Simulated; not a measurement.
Cf4+, configuration [Rn] 5f8 (the NIST ground configuration).

Method: Dirac Kohn-Sham, BLYP, spin-unpolarised, spherical densities, point nucleus; open shells fill j = l - 1/2 first; computed with a radial shooting solver on a logarithmic mesh with Libxc functionals.

Energy parts (hartree):
total: -33107.6819
kinetic: 42298.2059
electron-nucleus: -86934.7486
Hartree: 12068.5285
exchange-correlation: -539.6677

Orbitals (lengths in bohr, moments of r in powers of bohr; <r^-3> diverges for s and p1/2; r(90%) holds 90 % of the orbital's charge):
| orbital | occ. | eigenvalue (hartree) | <r^4> | r(90%) | <r^-3> |
|---|---|---|---|---|---|
| 1s1/2 | 2 | -4979.915 | 1.380e-07 | 0.0231 | - |
| 2s1/2 | 2 | -954.3842 | 0.00001811 | 0.0813 | - |
| 2p1/2 | 2 | -921.6962 | 0.00001017 | 0.0700 | - |
| 2p3/2 | 4 | -727.8636 | 0.00002157 | 0.0848 | 44570 |
| 3s1/2 | 2 | -246.9190 | 0.0006438 | 0.197 | - |
| 3p1/2 | 2 | -232.1504 | 0.0005404 | 0.190 | - |
| 3p3/2 | 4 | -186.7429 | 0.0009325 | 0.217 | 11370 |
| 3d3/2 | 4 | -164.1354 | 0.0005801 | 0.193 | 2037 |
| 3d5/2 | 6 | -155.2930 | 0.0006749 | 0.201 | 1506 |
| 4s1/2 | 2 | -66.40214 | 0.01266 | 0.413 | - |
| 4p1/2 | 2 | -59.64461 | 0.01271 | 0.414 | - |
| 4p3/2 | 4 | -47.43047 | 0.02066 | 0.468 | 3107 |
| 4d3/2 | 4 | -36.92268 | 0.02087 | 0.471 | 529.7 |
| 4d5/2 | 6 | -34.73480 | 0.02375 | 0.486 | 380.3 |
| 4f5/2 | 6 | -20.89135 | 0.02274 | 0.482 | 97.60 |
| 4f7/2 | 8 | -20.29169 | 0.02418 | 0.489 | 90.53 |
| 5s1/2 | 2 | -16.43582 | 0.2103 | 0.830 | - |
| 5p1/2 | 2 | -13.69235 | 0.2453 | 0.864 | - |
| 5p3/2 | 4 | -10.57784 | 0.4026 | 0.978 | 788.6 |
| 5d3/2 | 4 | -6.59889 | 0.6262 | 1.10 | 114.8 |
| 5d5/2 | 6 | -6.13409 | 0.7228 | 1.14 | 81.01 |
| 5f5/2 | 6 | -1.80252 | 3.568 | 1.68 | 11.54 |
| 5f7/2 | 2 | -1.73490 | 3.965 | 1.73 | 10.45 |
| 6s1/2 | 2 | -3.64646 | 4.631 | 1.80 | - |
| 6p1/2 | 2 | -2.80586 | 6.985 | 2.00 | - |
| 6p3/2 | 4 | -2.26175 | 12.48 | 2.32 | 132.2 |

The highest occupied level is 5f7/2 at -47.209 eV. Summed over all electrons, <r^2> = 45.45 bohr^2, which gives a Langevin (diamagnetic) susceptibility term of -36 x 10^-6 cm^3/mol. The density falls to 0.001 e/bohr^3 at r = 3.25 bohr. For comparison, the ionisation energy in NIST's Atomic Spectra Database is 52 eV (theoretical). In exact Kohn-Sham theory the highest level is minus the ionisation energy, but local and semilocal functionals leave it too shallow, through self-interaction and a potential that decays too fast; potentials with the right tail come closer.

Beside tabulated values, note that spin-unpolarised runs miss the spin-polarisation part of the exchange energy of open shells.

The run behind this took 0.35 s (wall time) on one thread (processor not recorded).
